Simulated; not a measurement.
```xyz
9

O     0.696    0.469   -1.335
C    -0.490    0.377   -0.659
Si   -0.723    0.466    1.052
Ga    1.231   -1.968   -0.197
F     1.972   -1.041    1.173
H     0.548    0.318   -2.272
H    -1.361    0.122   -1.261
H     0.267    0.898    2.047
H    -2.139    0.358    1.452
```

Charge 0, multiplicity 1. The bonds changed during the relaxation, so this is another structure than the one it started from.

(1) List the ωB97M-V/def2-TZVPP orbital energies in eV (the Gaussian-basis code of the program). (An estimate is asked.)

## Answers

(1) The calculation gave: Occupied: -10152.83, -1807.07, -1256.26, -1110.40, -1110.40, -1110.34, -675.17, -527.60, -283.22, -153.64, -148.23, -106.02, -106.01, -105.83, -102.39, -102.31, -102.29, -33.15, -32.89, -25.11, -25.11, -24.98, -24.98, -24.88, -22.02, -18.29, -17.36, -14.98, -14.39, -13.85, -12.96, -12.48, -12.38, -12.11, -9.32, -8.12. Lowest empty: 0.58, 0.91, 1.18, 2.32, 2.61, 2.75, 2.97, 3.87.

Wall-clock time of a run on this molecule (9 atoms): wB97M-V/def2-TZVPP single point, 14 s. It ran on 4 threads of Arm Neoverse V1. The host was shared with other jobs. The program was a development build.
